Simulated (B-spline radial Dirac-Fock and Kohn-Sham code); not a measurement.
Binding energies of U²³⁺

System: the U²³⁺ ion, [Xe] 4f14 5d1; nuclear rms radius 5.8571 fm (A = 238).

Method: Dirac-Fock energy differences between relaxed states, corrected for Breit and QED terms. Computed with a B-spline atomic structure program. Electron correlation is not included. Energies are counted from the vacuum level.

All terms are in eV, carry their sign (relaxation lowers the binding energy) and add up to the binding energy; ⟨r⟩ is the mean radius of the orbital in the initial state.

| subshell | −ε (Koopmans) | relaxation | Breit | QED | binding energy | ⟨r⟩ (bohr) |
| --- | --- | --- | --- | --- | --- | --- |
| 1s | 116994.1 | -92.20 | -480.24 | -256.11 | 116165.5 | 0.014 |
| 2s | 22487.9 | -50.65 | -59.69 | -42.36 | 22335.2 | 0.057 |
| 2p1/2 | 21678.8 | -56.38 | -98.52 | -3.29 | 21520.6 | 0.046 |
| 2p3/2 | 17846.5 | -50.40 | -52.72 | -5.50 | 17737.9 | 0.056 |
| 3s | 6163.6 | -24.38 | -11.96 | -9.98 | 6117.2 | 0.147 |
| 3p1/2 | 5797.0 | -25.90 | -20.06 | -1.07 | 5749.9 | 0.138 |
| 3p3/2 | 4903.4 | -22.74 | -10.06 | -1.48 | 4869.1 | 0.156 |
| 3d3/2 | 4325.4 | -26.26 | -8.89 | 0.70 | 4291.0 | 0.135 |
| 3d5/2 | 4145.4 | -25.21 | -5.91 | 0.25 | 4114.5 | 0.140 |
| 4s | 2005.4 | -6.98 | -2.91 | -2.66 | 1992.9 | 0.319 |
| 4p1/2 | 1838.5 | -7.14 | -4.89 | -0.23 | 1826.3 | 0.317 |
| 4p3/2 | 1600.8 | -5.72 | -2.20 | -0.34 | 1592.5 | 0.351 |
| 4d3/2 | 1333.1 | -6.07 | -1.66 | 0.21 | 1325.5 | 0.348 |
| 4d5/2 | 1288.7 | -5.65 | -0.94 | 0.10 | 1282.2 | 0.358 |
| 4f5/2 | 938.8 | -6.41 | -0.22 | 0.19 | 932.4 | 0.345 |
| 4f7/2 | 927.3 | -6.18 | 0.11 | 0.15 | 921.3 | 0.350 |
| 5s | 828.5 | -0.86 | -0.83 | -0.74 | 826.0 | 0.640 |
| 5p1/2 | 754.5 | -0.87 | -1.31 | -0.05 | 752.3 | 0.657 |
| 5p3/2 | 688.8 | -0.66 | -0.59 | -0.09 | 687.5 | 0.714 |
| 5d | 579.5 | -0.51 | -0.28 | 0.04 | 578.7 | 0.773 |

For the deepest level, K (1s), the Breit terms make up -0.413 % of the binding energy, QED -0.220 % and orbital relaxation -0.079 %.

Spin-orbit splittings: 2p 3782.7 eV, 3p 880.8 eV, 3d 176.5 eV, 4p 233.8 eV, 4d 43.31 eV, 4f 11.02 eV, 5p 64.83 eV.

Going to the tabulated ground configuration of the next ion removes an electron from O4,5 (5d), computed at 578.7 eV. NIST lists 585 ± 4 eV as the ionisation energy of this species (theoretical), +6.27 eV from the computed value. Where a p, d or f shell is open in either ion the computed value averages over both j values and all terms, while the table refers to the lowest levels; that difference holds spin-orbit splitting (largest in heavy or highly charged ions), term energies where several electrons share open shells, and correlation, and it can reach 10 % or more.
